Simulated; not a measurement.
Reactions of CH₆AlBO (`BO[CH2][AlH2]`).

Isolated molecules relaxed with PBE0-D4/def2-TZVP; ΔE leaves out vibrations. CCSD(T)/CBS adds triple-zeta CCSD(T) − MP2 to the extrapolated MP2 energy (def2 sets, frozen cores). This one scheme is used for every species. Double bonds are as drawn, so ΔE can hold a change between cis and trans. DFT in def2-TZVPP. For Ge outer-core shells are correlated without core-valence functions, which leaves a few kJ/mol of doubt a bond. Scalar relativity is left out up to krypton. One conformer a species, not always the lowest. Close contacts that the SMILES don't draw, and that count in the energies: Al···S 2.51 Å in `N=CS[CH2][AlH2]`.

```csv
reaction,PBE-D4 (kcal/mol),ωB97X-V (kcal/mol),CCSD(T)/CBS(def2) (kcal/mol)
`BO[CH2][AlH2]` + `N[SiH2]N` → `N[SiH2]N[CH2][AlH2]` + `BO`,-2.5,-2.3,-2.7
`BO[CH2][AlH2]` + NH₃ → `[NH2][AlH2]` + `BOC`,-27.3,-29.1,-29.2
`BO[CH2][AlH2]` + `N=CS` → `N=CS[CH2][AlH2]` + `BO`,-20.5,-17.7,-20.1
`BO[CH2][AlH2]` + `CN(C)C` → `CN(C)[CH2][AlH2]` + `BOC`,-0.8,-0.8,-1.0
`BO[CH2][AlH2]` + `O[SiH2]S` → `[AlH2][O][SiH2]S` + `BOC`,-40.7,-44.2,-44.8
`BO[CH2][AlH2]` + `C/C=C/S` → `C/C=C\[S][AlH2]` + `BOC`,-33.0,-32.7,-33.7
`BO[CH2][AlH2]` + `N[SiH2][GeH3]` → `[AlH2][NH][SiH2][GeH3]` + `BOC`,-29.8,-31.2,-32.2
`BO[CH2][AlH2]` + HCl → `[AlH2][Cl]` + `BOC`,-43.4,-45.8,-45.9
`BO[CH2][AlH2]` + `F[SiH2]F` → `BOC[SiH](F)F` + `[AlH3]`,-1.6,-2.4,-1.6
`BO[CH2][AlH2]` + H₂ → `BOC` + `[AlH3]`,-7.6,-10.1,-9.2
```

Largest T1 diagnostic: 0.014, for `BO[CH2][AlH2]`.

Wall times of runs on species here (2 to 15 atoms): PBE-D4/def2-TZVPP single point (23 runs), 0.1 to 4.4 s each; wB97X-V/def2-TZVPP single point (23 runs), 0.15 to 13 s each; PBE0-D4/def2-TZVP relaxation (23 runs), 0.15 to 70 s each; PBE0-D4/def2-TZVP vibrational analysis (18 runs), 0.15 s to 5.3 min each. They ran on 2 to 4 threads of various AMD EPYC, Arm Neoverse and Intel Xeon processors (where recorded). Some hosts were shared, and the program was a development build.
